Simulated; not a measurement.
Reaction (formal exchange of groups at a B–C bond): `C#CBCO` + `[ZnH2]` → `C#C[BH][ZnH]` + CH₃OH

Isolated molecules relaxed with PBE0-D4/def2-TZVP; ΔE leaves out vibrations. CCSD(T)/CBS is the MP2 limit (def2-TZVPP, def2-QZVPP) plus CCSD(T) − MP2 in def2-TZVPP, frozen cores. This one scheme is used for every species. Functionals use def2-TZVPP. Scalar relativity is left out up to krypton. Each species was taken in one conformer, which may not be the lowest.

CCSD(T)/CBS gives +0.21 eV.

(1) Another level gave +0.27 eV. Which?
A. BLYP/def2-TZVPP
B. LDA (SPW92)/def2-TZVPP
C. BLYP-D4/def2-TZVPP
D. r2SCAN0-D4/def2-TZVPP

Largest T1 diagnostic among the species: 0.016.

Answers

(1) D. r2SCAN0-D4 0.27, BLYP 0.16, BLYP-D4 0.22, LDA (SPW92) 0.37 eV.

At CCSD(T), def2-SVP lies −0.07 eV from the extrapolated value and def2-TZVPP +0.01 eV. From BLYP to BHLYP (50 % exact exchange), in def2-TZVPP and without D4, ΔE moves by +0.07 eV.

CCSD(T)/CBS has its own doubt, a few kJ/mol, so smaller differences from it don't rank the levels.

Wall times of runs on species here (3 to 10 atoms): BLYP-D4/def2-TZVPP single point (4 runs), 0.7 to 3.1 s each; CCSD(T)/def2-QZVPP single point, 87 s. They ran on 2 threads of Arm Neoverse V1 or Arm Neoverse V2 (where recorded). Some hosts were shared, and the program was a development build.
